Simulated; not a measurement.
The hassium ion Hs2+, 106 electrons, occupied as [Rn] 5f14 6d5 7s1. Calculated with a radial shooting solver on a logarithmic mesh with Libxc functionals: scalar-relativistic Kohn-Sham, revPBE, spin-polarised, spherical densities, point nucleus; open shells are filled with parallel spins first (spin-orbit coupling, left out, can overturn this in heavy ions).

Unscreened Slater integrals over Kohn-Sham orbitals (cm^-1). They are taken over the spin-up orbitals.

F0(6d,6d): 105460
F2(6d,6d): 56456
F4(6d,6d): 37791
F0(6d,7s): 89374
G2(6d,7s): 33335
F0(6d,5f): 131710
F2(6d,5f): 38809
F4(6d,5f): 19293
G1(6d,5f): 14614
G3(6d,5f): 12565
G5(6d,5f): 9963.3
F0(6d,6p): 121670
F2(6d,6p): 59089
G1(6d,6p): 65548
G3(6d,6p): 41247
F0(7s,7s): 80738
F0(7s,5f): 102310
G3(7s,5f): 5059.8
F0(7s,6p): 96985
G1(7s,6p): 12178
F0(5f,5f): 246890
F2(5f,5f): 124950
F4(5f,5f): 82839
F6(5f,5f): 61362
F0(5f,6p): 178170
F2(5f,6p): 72828
G2(5f,6p): 37958
G4(5f,6p): 29581
F0(6p,6p): 152480
F2(6p,6p): 83626

Derived for the open shells (J is the average intra-shell exchange parameter used in DFT+U). 6d: Racah B = F2/49 - 5 F4/441 = 723.7 cm^-1, C = 35 F4/441 = 2999 cm^-1, C/B = 4.14, F4/F2 = 0.669, J = (F2 + F4)/14 = 6732 cm^-1.

The calculation behind this needed 0.57 s of wall time on one thread of Arm Neoverse N1. The host was shared with other jobs.
